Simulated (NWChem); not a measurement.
AlH5S; SMILES of its parts S.[AlH3]

```xyz
7

Al     0.0202    -1.3781     0.0000
H      0.8064    -1.5461     1.3784
H      0.8064    -1.5461    -1.3784
H     -1.5670    -1.5628     0.0000
S      0.0819     1.2263     0.0000
H     -0.8093     1.4748     0.9827
H     -0.8093     1.4748    -0.9827
```
Atoms are numbered in this order, from 1.

All runs: NWChem. Geometry: optimised at B3LYP/6-31G* (spherical d).

Question: Predict the results for TPSSh/def2-SVP. Quantities: highest occupied level (eV); orbital gap (eV); dipole (D).

Answer: 
- highest occupied level (eV): -7.27
- orbital gap (eV): 6.63
- dipole (D): 3.92
